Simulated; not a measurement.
Kinetic energies: the exact non-interacting value of the Kohn-Sham orbitals and orbital-free approximations, as 100 (|E| - |E exact|)/|E exact|, negative where the magnitude is too small. Species: In3+ [Kr] 4d10; P [Ne] 3s2 3p3; Ra [Rn] 7s2; Bi4+ [Xe] 4f14 5d10 6s1. Method: non-relativistic Kohn-Sham, exchange-only LDA, spin-polarised, spherical densities, point nucleus; computed with a radial shooting solver on a logarithmic mesh with Libxc functionals. Every spin shell is full or empty, so the densities are truly spherical. Functionals are evaluated on that one density, not self-consistently.

functional          In3+        P       Ra     Bi4+
exact (hartree)  5730.85  338.889  23079.5  20078.7
Thomas-Fermi       -5.32    -7.39    -4.46    -4.56
von Weizsacker    -58.19   -38.19   -65.74   -65.05
TF + vW           +36.49   +54.42   +29.80   +30.40
TF + vW/5          +3.04    +4.97    +2.39    +2.43
APBEK              +0.12    +0.29    +0.06    +0.05
revAPBEK           +0.30    +0.66    +0.19    +0.18
Perdew 92          -0.67    -0.51    -0.65    -0.66
Thakkar            -0.57    -0.03    -0.79    -0.79
Pearson            -0.93    -1.61    -0.80    -0.82
LKT               +19.33   +31.27   +15.35   +15.69
PG1               +15.19   +25.36   +11.95   +12.23
DePristo-Kress     -0.09    +0.05    -0.19    -0.20
Ernzerhof          -0.39    +0.12    -0.46    -0.47

Timing: 4 timed runs behind this needed 0.08 to 0.2 s of wall time each, on one thread (processor not recorded).
